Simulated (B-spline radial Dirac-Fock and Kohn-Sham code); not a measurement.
The computed values come from a radial finite-basis atomic code: Dirac-Fock ΔSCF + Breit + QED. Free atoms and ions in their tabulated ground configurations, energies from the vacuum level.

**Question.** Order these levels by binding energy, lowest first.
A. Po³⁺ 1s
B. Pt²⁺ 1s
C. Tl⁺ 1s
D. Md⁺ 1s
E. Ir⁷⁺ 1s
F. Hg²⁺ 1s

**Answer.** E (76226.0 eV), B (78421.3 eV), F (83125.1 eV), C (85540.0 eV), A (93133.9 eV), D (145533.1 eV).

**Question.** Order these levels by binding energy, lowest first.
A. Pb³⁺ 2s
B. Pa 2s
C. Fr 2p1/2
D. Ge⁵⁺ 1s
E. Hs⁵⁺ 3p1/2
F. Ta⁷⁺ 2s

**Answer.** E (8871.3 eV), D (11197.6 eV), F (11808.8 eV), A (15905.1 eV), C (17907.1 eV), B (21119.0 eV).

**Question.** Order these levels by binding energy, lowest first.
A. Sc 2p3/2
B. Ce⁴⁺ 4p3/2
C. Fm⁴⁺ 5p3/2
D. Re 4d3/2
E. Br⁴⁺ 3p3/2
F. Ag⁷⁺ 4s

**Answer.** F (229.6 eV), E (251.2 eV), B (274.7 eV), D (286.5 eV), C (334.4 eV), A (410.5 eV).
